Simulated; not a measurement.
CH6Al2O, SMILES `[CH3][Al]([OH])[AlH2]` at its PBE0-D4/def2-TZVP geometry, where that method's forces vanish. Charge 0, multiplicity 1.

```json
{"atom": "C1", "x (Å)": "0.222", "y (Å)": "0.248", "z (Å)": "1.863"}
{"atom": "Al2", "x (Å)": "0.158", "y (Å)": "0.435", "z (Å)": "-0.077"}
{"atom": "O3", "x (Å)": "0.686", "y (Å)": "1.949", "z (Å)": "-0.665"}
{"atom": "Al4", "x (Å)": "-0.646", "y (Å)": "-1.401", "z (Å)": "-1.739"}
{"atom": "H5", "x (Å)": "0.588", "y (Å)": "1.160", "z (Å)": "2.341"}
{"atom": "H6", "x (Å)": "-0.768", "y (Å)": "0.022", "z (Å)": "2.274"}
{"atom": "H7", "x (Å)": "0.877", "y (Å)": "-0.578", "z (Å)": "2.161"}
{"atom": "H8", "x (Å)": "0.706", "y (Å)": "2.181", "z (Å)": "-1.592"}
{"atom": "H9", "x (Å)": "-2.162", "y (Å)": "-1.508", "z (Å)": "-2.233"}
{"atom": "H10", "x (Å)": "0.339", "y (Å)": "-2.509", "z (Å)": "-2.334"}
```

Task: For each bond, give half the difference of the two atoms' forces along it (eV/Å; positive pushes the atoms apart) under PBE-D4, r2SCAN-D4, B3LYP-D4, ωB97M-V in def2-TZVPP. (An estimate is asked.)

Result: the program gave:
```tsv
bond	length (Å)	PBE-D4	r2SCAN-D4	B3LYP-D4	ωB97M-V
C1–Al2	1.951	-0.04	-0.03	0.05	0.01
C1–H5	1.093	0.11	0.00	-0.04	-0.05
C1–H6	1.095	0.11	0.00	-0.04	-0.04
C1–H7	1.095	0.11	0.00	-0.04	-0.04
Al2–O3	1.708	0.24	0.04	0.08	0.10
Al2–Al4	2.604	-0.18	-0.01	-0.01	-0.05
O3–H8	0.955	0.36	0.02	0.00	-0.05
Al4–H9	1.598	0.08	-0.02	-0.06	-0.09
Al4–H10	1.598	0.08	-0.02	-0.06	-0.09
```

B3LYP here is the variant with VWN-RPA as its local correlation; programs differ in this.

Wall-clock times of runs on this molecule (10 atoms): PBE-D4/def2-TZVPP single point, 3.6 s; PBE0-D4/def2-TZVPP single point, 3.9 s; r2SCAN-D4/def2-TZVPP single point, 6.5 s; B97M-V/def2-TZVPP single point, 13 s; PBE0-D4/def2-TZVP vibrational analysis, 2.6 min; PBE0-D4/def2-TZVP relaxation, 3.6 min. They ran on 2 threads of Arm Neoverse V1. The hosts were shared, and the program was a development build.
